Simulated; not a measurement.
Results at the PBE0-D4/def2-TZVP geometry: HOMO energy (PBE0/def2-TZVPP) -7.79 eV; size of the dipole moment (PBE/def2-TZVPP) 3.02 D; size of the dipole moment (B3LYP/def2-TZVPP) 3.03 D.

Which molecule gave them?
A. `CC#[C][Zn][Cl]`
B. `C[O][Al]([OH])[CH2]Cl`
C. `[F][SnH2][CH2]Cl`
D. `C=NC(C)F`

A. The others give `[F][SnH2][CH2]Cl`: -8.12, 1.11, 1.17; `C[O][Al]([OH])[CH2]Cl`: -7.71, 1.42, 1.55; `C=NC(C)F`: -7.85, 0.32, 0.35.

B3LYP here is the variant with VWN-RPA as its local correlation; programs differ in this.

Wall-clock times of runs on species here: PBE0-D4/def2-TZVP vibrational analysis (3 runs), 51 s to 1.9 min each. They ran on 4 threads of Arm Neoverse V2 or Intel Xeon 6975P-C. Shared hosts; development build.
